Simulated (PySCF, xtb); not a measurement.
In(F)(OH)2(SH2) (FH₄InO₂S), SMILES S.[F][In]([OH])[OH] (of its parts, which are bonded in the computed structure), neutral, multiplicity 1.

GFN2-xTB (xtb) at its own geometry gives an orbital gap of 3.69 eV and a dipole moment of 3.41 D.

Coordinates come from a B3LYP-D3(BJ)/def2-SVP optimisation. The def2 effective core potentials stand for the cores of In; spin–orbit coupling is left out. Other conformers were not sampled.

Problem. What does r2SCAN/def2-TZVP run with PySCF give? (Estimate from the structure and the level; the computed values follow.)

Solution. gap 4.77 eV (levels -7.20 and -2.44 eV), dipole 2.09 D.
